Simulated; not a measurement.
Kinetic energies: the exact non-interacting value of the Kohn-Sham orbitals and orbital-free approximations, as 100 (|E| - |E exact|)/|E exact|, negative where the magnitude is too small. Species: P3+ [Ne] 3s2; Sn3+ [Kr] 4d10 5s1; Re2+ [Xe] 4f14 5d5; S+ [Ne] 3s2 3p3; Sc17+ [He] 2s2. Method: non-relativistic Kohn-Sham, r2SCAN, spin-polarised, spherical densities, point nucleus; meta-GGA in the generalised Kohn-Sham scheme; computed with a radial shooting solver on a logarithmic mesh with Libxc functionals. Every spin shell is full or empty, so the densities are truly spherical. Functionals are evaluated on that one density, not self-consistently.

functional,P3+,Sn3+,Re2+,S+,Sc17+
exact (hartree),338.612,6021.27,15784.0,397.245,518.988
Thomas-Fermi,-7.40,-5.28,-4.74,-7.23,-11.07
TF + vW,+55.17,+36.32,+31.48,+53.63,+76.02
TF + vW/9,-0.45,-0.66,-0.72,-0.47,-1.40
TF + vW/5,+5.12,+3.04,+2.50,+4.94,+6.35
LC94,+0.22,+0.09,-0.01,+0.22,-1.34
revAPBEK,+0.73,+0.32,+0.17,+0.71,-0.56
Perdew 92,-0.43,-0.65,-0.71,-0.45,-1.38
Pearson,-1.61,-0.90,-0.88,-1.51,-5.33
DePristo-Kress,+0.10,-0.07,-0.22,+0.11,-2.51

Cost: 5 timed runs behind this took 0.12 to 0.39 s of wall time each (median 0.2 s), on one thread (processor not recorded).
